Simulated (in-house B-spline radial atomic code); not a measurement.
Whole-atom quantities along the 66-electron series, configuration [Kr] 4d10 4f14 5s2 5p4. Breit and QED terms are first order and not part of the total energy; the density at the nucleus is averaged over the nuclear charge. Computed with a B-spline radial code for spherical atoms: Dirac-Hartree-Fock, average of the configuration, finite nuclei.

```tsv
ion	Z	E/Z² (Eh)	Σ<r²> (bohr²)	n(0)/Z³ (bohr⁻³)	Lamb diamagnetic shielding (ppm)	repulsion over attraction	Breit energy (eV)	self-energy (eV)	vacuum polarisation (eV)	Dirac less non-relativistic energy (Eh)
W8+	74	-2.9473	20.022	3.2263	9601.35	0.14275	458.47	381.13	-68.692	-868.46
Re9+	75	-2.9663	18.631	3.3578	9797.98	0.14141	480.44	401.39	-73.395	-923
Os10+	76	-2.9853	17.406	3.4873	9996.39	0.14005	503.19	422.56	-78.38	-980.29
Ir11+	77	-3.0042	16.316	3.6365	10196.8	0.13867	526.74	444.67	-83.691	-1040.52
Pt12+	78	-3.023	15.339	3.7853	10399.2	0.13728	551.11	467.75	-89.322	-1103.73
Au13+	79	-3.0417	14.458	3.9461	10603.8	0.13587	576.31	491.86	-95.31	-1170.1
Hg14+	80	?	?	?	?	?	?	?	?	?
Tl15+	81	-3.079	12.93	4.289	11019.8	0.13305	629.31	543.33	-108.42	-1312.76
Pb16+	82	-3.0976	12.264	4.4727	11231.5	0.13164	657.16	570.79	-115.59	-1389.33
Bi17+	83	?	?	?	?	?	?	?	?	?
Po18+	84	-3.1346	11.087	4.8668	11662.7	0.12881	715.65	629.39	-131.31	-1553.66
At19+	85	?	?	?	?	?	?	?	?	?
Rn20+	86	-3.1714	10.081	5.2752	12105	0.12599	778.03	693.22	-148.99	-1733.84
Fr21+	87	-3.1899	9.6308	5.5242	12331	0.12458	810.77	727.26	-158.74	-1830.49
Ra22+	88	-3.2083	9.2114	5.7768	12560.1	0.12318	844.56	762.83	-169.08	-1931.6
Ac23+	89	-3.2268	8.8196	6.087	12793	0.12178	879.47	799.99	-180.19	-2037.68
Th24+	90	-3.2452	8.4529	6.3197	13028.6	0.12039	915.44	838.79	-191.77	-2148.1
```

(1) Fill in the row of Hg14+.

(2) Fill in the row of Bi17+.

(3) Fill in the row of At19+.

(4) With what power of Z does the column «self-energy (eV)» change over this range?

## Answers

(1) E/Z² (Eh): -3.0604; Σ<r²> (bohr²): 13.659; n(0)/Z³ (bohr⁻³): 4.1104; Lamb diamagnetic shielding (ppm): 10810.6; repulsion over attraction: 0.13446; Breit energy (eV): 602.37; self-energy (eV): 517.03; vacuum polarisation (eV): -101.66; Dirac less non-relativistic energy (Eh): -1239.72.

(2) E/Z² (Eh): -3.1161; Σ<r²> (bohr²): 11.652; n(0)/Z³ (bohr⁻³): 4.6687; Lamb diamagnetic shielding (ppm): 11445.8; repulsion over attraction: 0.13022; Breit energy (eV): 685.93; self-energy (eV): 599.46; vacuum polarisation (eV): -123.22; Dirac less non-relativistic energy (Eh): -1469.59.

(3) E/Z² (Eh): -3.1531; Σ<r²> (bohr²): 10.565; n(0)/Z³ (bohr⁻³): 5.1038; Lamb diamagnetic shielding (ppm): 11882.7; repulsion over attraction: 0.12739; Breit energy (eV): 746.36; self-energy (eV): 660.63; vacuum polarisation (eV): -139.96; Dirac less non-relativistic energy (Eh): -1641.88.

(4) A fit of the logarithm of its size against log Z from Z = 74 to 90 has slope 4.03. One-loop self-energy scales as Z⁴F(Zα), where F varies slowly.

Cost: 34 timed runs behind this took 0.07 to 1.9 s of wall time each (median 0.6 s), on one thread (processor not recorded).
